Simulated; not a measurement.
Charge is removed step by step from the 6p3/2 level of Sg3+, starting from [Hg] 5f14 6p(1/2: 2, 3/2: 4) 6d3. Calculated with a radial shooting solver on a logarithmic mesh with Libxc functionals: Dirac Kohn-Sham, BLYP, spin-unpolarised, spherical densities, finite nucleus; open shells fill j = l - 1/2 first; Fermi nuclear charge, rms radius 5.97 fm (estimated from 0.836 A^(1/3) + 0.57 fm).

removed (e),E - E(0) (eV),eigenvalue (eV),E minus straight line (eV)
0,0.000,-61.707,0.000
0.125,7.820,-63.417,-0.761
0.25,15.855,-65.139,-1.308
0.375,24.105,-66.874,-1.639
0.5,32.574,-68.621,-1.753
0.625,41.261,-70.380,-1.647
0.75,50.169,-72.151,-1.320
0.875,59.299,-73.932,-0.772
1,68.653,-75.724,0.000

Removing the whole electron costs 68.653 eV by Delta-SCF, against 61.707 eV from minus the eigenvalue at the starting occupation. Slater's transition state (half an electron removed) gives 68.621 eV. Integrating minus the eigenvalue over the occupation (Janak's theorem) gives 68.653 eV. The mean slope of the eigenvalue, de/dn, is 14.0 eV per electron.

Run times: 9 timed runs behind this took 0.15 to 0.16 s of wall time each (median 0.16 s), on one thread (processor not recorded).
